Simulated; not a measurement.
Computed with an electronic-structure code on PBE0-D4/def2-TZVP structures; ΔE is electronic, products minus reactants. CBS: MP2 limit from def2 TZ/QZ plus the TZ coupled-cluster correction, frozen cores. DFT in def2-TZVPP. B3LYP here is the variant with VWN-RPA as its local correlation; programs differ in this. One conformer a species, not always the lowest.

`CC[Si](N)(N)Cl` + `C=C(N)[SiH3]` → `N[Si](N)(N)Cl` + `C=C([SiH3])CC`  (redistribution)

`CC[Si](N)(N)Cl`:

Cartesian coordinates in Å:
```
C -0.637 0.890 -1.759
C -0.935 -0.112 -0.648
Si 0.254 -0.044 0.786
N -0.201 -1.258 1.891
N 1.913 -0.252 0.466
Cl 0.158 1.905 1.522
H -1.342 0.791 -2.588
H 0.368 0.744 -2.163
H -0.697 1.917 -1.392
H -0.905 -1.136 -1.039
H -1.950 0.039 -0.264
H 0.345 -1.402 2.726
H -1.174 -1.467 2.047
H 2.289 -1.138 0.174
H 2.511 0.523 0.242
```

`C=C(N)[SiH3]`:

Cartesian coordinates in Å:
```
C 0.605 -0.525 1.335
C 0.258 -0.261 0.069
N 0.802 -0.908 -1.030
Si -1.134 0.948 -0.266
H 0.102 -0.041 2.162
H 1.386 -1.240 1.582
H 0.840 -0.382 -1.887
H 1.650 -1.428 -0.860
H -2.327 0.250 -0.815
H -0.694 1.943 -1.286
H -1.488 1.644 0.995
```

`N[Si](N)(N)Cl`:

Z-matrix (Å, degrees):
```
Si
N 1 1.701
N 1 1.700 2 110.3
N 1 1.701 2 110.0 3 121.4
Cl 1 2.089 2 108.7 3 -119.2
H 2 1.006 1 121.9 3 150.1
H 2 1.006 1 118.6 3 2.3
H 3 1.006 1 118.7 2 123.3
H 3 1.006 1 122.0 2 -88.0
H 4 1.006 1 121.8 2 152.1
H 4 1.006 1 118.5 2 4.5
```

`C=C([SiH3])CC`:

Z-matrix (Å, degrees):
```
Si
C 1 1.871
H 1 1.489 2 112.1
H 1 1.490 2 110.1 3 119.2
H 1 1.486 2 109.2 3 -120.5
C 2 1.504 1 119.7 3 -67.1
C 2 1.333 1 118.8 3 113.4
C 6 1.524 2 113.3 1 62.2
H 6 1.097 2 109.0 1 -59.1
H 6 1.095 2 109.1 1 -175.1
H 7 1.089 2 121.4 1 179.5
H 7 1.085 2 122.3 1 -0.3
H 8 1.092 6 110.9 2 59.0
H 8 1.092 6 110.8 2 179.2
H 8 1.093 6 111.6 2 -60.9
```

(1) Is it downhill or uphill in electronic energy at CCSD(T)/CBS, and by how much? (Best estimate.)

(2) What do these levels give: PBE-D4, PBE0-D4, B3LYP-D4, ωB97X-V, PBE, PBE0, HF/def2-TZVPP, MP2/def2-TZVPP, CCSD(T)/def2-TZVPP, HF/def2-QZVPP, HF/CBS(def2), MP2/CBS(def2)? (Best estimate.)

Largest T1 diagnostic among the species: 0.012.

Answers

(1) The calculation gave: Downhill: ΔE = -81.2 kJ/mol.

(2) The program gave: PBE-D4 -62.1, PBE0-D4 -68.7, B3LYP-D4 -72.8, ωB97X-V -74.0, PBE -61.6, PBE0 -68.4, HF/def2-TZVPP -88.3, MP2/def2-TZVPP -81.9, CCSD(T)/def2-TZVPP -80.1, HF/def2-QZVPP -88.9, HF/CBS(def2) -89.0, MP2/CBS(def2) -83.1 kJ/mol.

From PBE to PBE0 (25 % exact exchange), in def2-TZVPP and without D4, ΔE moves by −6.8 kJ/mol. In def2-TZVPP, CCSD(T) changes the Hartree–Fock value by +8.2 kJ/mol (the triples alone add +2.0 kJ/mol) and MP2 changes it by +6.3 kJ/mol.

Wall-clock times of runs on species here (11 to 15 atoms): PBE-D4/def2-TZVPP single point (4 runs), 2.1 to 5.5 s each on 2 to 4 threads, plus one NVIDIA H100 GPU for one of the runs; B3LYP-D4/def2-TZVPP single point (4 runs), 4 to 5.5 s each on 2 to 4 threads, plus one NVIDIA H100 GPU for one of the runs; PBE0-D4/def2-TZVP relaxation (4 runs), 26 to 39 s each on 2 to 4 threads, plus one NVIDIA H100 GPU for one of the runs; CCSD(T)/def2-TZVPP single point (4 runs), 10 s to 6 min each on 2 to 4 threads, plus one NVIDIA H100 GPU for one of the runs. They ran on various AMD EPYC, Arm Neoverse and Intel Xeon processors. The hosts and some GPUs were shared, and the program was a development build.
